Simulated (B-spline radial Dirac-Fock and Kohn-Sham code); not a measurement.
## Auger decay of the 4d5/2 hole in Rn²⁺

System: radon as Rn²⁺, [Xe] 4f14 5d10 6s2 6p4.

Level of theory: independent-particle rates on relativistic LDA orbitals of the hole state (multipoles up to L = 3, Coulomb Auger matrix elements, transition energies from Dirac-Fock); a radial finite-basis atomic code. Kinetic energies are configuration averages from the vacuum level; the two-hole energies are estimated from single-hole states.

```
transition  kinetic energy (eV)  width (meV)  share (%)
   N5-N6N7                19.22          190        3.1
   N5-N7N7                26.95          307        5.0
   N5-N7O1                44.86          707       11.4
   N5-N7O2                99.68          735       11.8
   N5-N6O3                    –          101        1.6
   N5-N7O3                    –          719       11.6
   N5-N6O5                214.5          631       10.2
   N5-N7O4                216.5          630       10.2
   N5-N7O5                221.5         1170       18.8
   N5-N7P1                252.9          120        1.9
```

A dash stands for an energy that rests on an unreliable hole state.

Coster-Kronig rates are the weakest part of this model and often come out 1.5 to 2.5 times too large. The listed channels hold 86 % of the non-radiative rate. Summed by principal shells, of 6.21 eV in all: NNO 78.3 %, NOO 8.3 %, NNN 8.3 %, NNP 4.5 %, NOP 0.6 %.

Values without a named source are computed, but for edge energies of neutral atoms, which are taken from tables.
